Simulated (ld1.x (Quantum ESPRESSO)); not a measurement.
## chromium: what ld1.x (Quantum ESPRESSO) 7.5 does with a changed input

Command:

```bash
ld1.x < Cr.in > Cr.out
```

Input:

```
&input
   title='Cr', zed=24., rel=1, dft='PBESOL', iswitch=3,
   config='[Ar] 3d5 4s0 4p0',
   nld=3, rlderiv=2.40, eminld=-6.0, emaxld=5.0, deld=0.02
 /
 &inputp
   pseudotype=3, lpaw=.true., tm=.true., lloc=-1, rcloc=1.85,
   nlcc=.true., new_core_ps=.true., rcore=1.25,
   which_augfun='PSQ', rmatch_augfun=1.15,
   file_pseudopw='Cr.UPF', file_wfcaegen='ae.wfc', file_wfcncgen='nc.wfc', file_beta='beta', file_chi='chi', file_wfcusgen='us.wfc'
 /
6
4S  1  0   0.00   0.00  1.75  2.20  0.0
4S  1  0   0.00   0.05  1.75  2.20  0.0
3P  2  1   7.00   0.00  1.55  1.85  0.0
4P  3  1   0.00   0.00  1.55  1.85  0.0
3D  3  2   5.00   0.00  1.45  1.70  0.0
3D  3  2   0.00   0.25  1.45  1.70  0.0
 &test
   configts(1)='3p6 3d5 4s0 4p0'
 /
```

This is an input that runs to its end, with one change: occupation of 3P in the list raised by one against config. The unchanged file is no sound one. The ghost test of this file was not conclusive. Its overlap operator is not positive definite in a basis up to 400 Ry (lowest eigenvalue s -0.57), so the file is unfit for use: the generalised eigenproblem breaks down once the basis is large enough, and its test numbers describe a broken file.

Task: How does the run end?

Result: The program refuses the input: "read_psconfig: occupations (l) wrong".

```
Program LD1 v.7.5

 %%%%%%%%%%%%%%%%%%%%%%%%%%%%%%%%%%%%%%%%%%%%%%%%%%%%%%%%%%%%%%%%%%%%%%%%%%%%%%
     Error in routine read_psconfig (3):
     occupations (l) wrong
 %%%%%%%%%%%%%%%%%%%%%%%%%%%%%%%%%%%%%%%%%%%%%%%%%%%%%%%%%%%%%%%%%%%%%%%%%%%%%%

     stopping ...
```
